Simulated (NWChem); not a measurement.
```
                SMILES   formula  geometry optimised at
-  -------------------  --------  ---------------------
A             S[SiH2]S    SiH4S2          PBE0/def2-SVP
B       [SH][ZrH2][SH]    ZrH4S2          PBE0/def2-SVP
C  [Cl][Ga]([Cl])[SeH]  GaHSeCl2          PBE0/def2-SVP
D  [Cl][Al]([SeH])[Cl]  AlHSeCl2          PBE0/def2-SVP
```

Question: Rank by static isotropic polarisability, lowest first, as NWChem gives it at B3LYP/def2-SVPD; def2 core potentials past Kr. Flexible species stand in one conformer each, which need not be the lowest.

Answer: A (72.3 bohr³), D (81.2 bohr³), C (85.9 bohr³), B (93.7 bohr³)
